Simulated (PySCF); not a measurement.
**What settings do to a single point of [WO3F]−**

The sound run of [WO3F]− (singlet; a saddle point, relaxed within its symmetry) uses PySCF 2.14.0, RKS PBE, W def2-SVP with ECP60, O def2-SVP, F def2-SVP; non-relativistic Hamiltonian with scalar-relativistic core potentials where named; density fitting; no spin-orbit coupling, grid (50, 194), threshold 1e-8 Eh and 55 cycles, at the relaxed geometry:

```xyz
5

W    -0.0030    0.0899    0.0000
O     1.7540   -0.2464    0.0000
O    -0.0668    1.8516    0.0000
O    -1.8230   -0.2747    0.0000
F    -0.0827   -1.9645    0.0000
```

There W1 has a Mulliken charge of 0.68 e and the dipole about the centre of mass is 1.10 D. Each run below changes one thing and starts from free metal ions and neutral atoms unless it says otherwise; with 55 cycles, smearing, a level shift and second-order steps follow where DIIS fails, and their cycles count. Energy shifts count from the sound run.

```tsv
change	outcome	cycles	energy shift (eV)	largest force component (eV/Å)	charge on W1 (e)	dipole about the centre of mass (D)
grid (10, 14)	converged	146	-11.71	22.33	0.15	1.72
all coordinates × 1.05	converged	168	0.57	3.55	0.70	1.11
```

Question: One further run converged with energy shift (eV) 170.04, largest force component (eV/Å) 921.49, charge on W1 (e) -0.18, dipole about the centre of mass (D) 7.22. Which change was it?
A. start from a density of up to 30 smeared cycles (not counted)
B. O2 put 0.8 Å from W1, limit 78 cycles
C. threshold 1e-05

Answer: B.

Question: And the other changes listed?

Answer: 
| change | outcome | cycles | energy shift (eV) | largest force component (eV/Å) | charge on W1 (e) | dipole about the centre of mass (D) |
| --- | --- | --- | --- | --- | --- | --- |
| threshold 1e-05 | converged | 145 | 0.0000 | 0.01 | 0.68 | 1.10 |
| start from a density of up to 30 smeared cycles (not counted) | converged | 147 | 0.0000 | 0.01 | 0.68 | 1.10 |

Unsound on purpose, so not properties of the compound: grid (10, 14); O2 put 0.8 Å from W1, limit 78 cycles.

Forces carry noise of the integration grid, about 0.01 to 0.03 eV/Å.

The relaxed state isn't the lowest spin state tried at its geometry. The gap of the closed shell is small, and it wasn't tested for a lower spin-broken solution at this geometry.

Time and hardware: 7 timed runs behind this (inputs of 5 atoms) took 3 to 92 s of wall time each (median 16 s), on 2 threads of Arm Neoverse V2. The hosts were shared with other jobs.
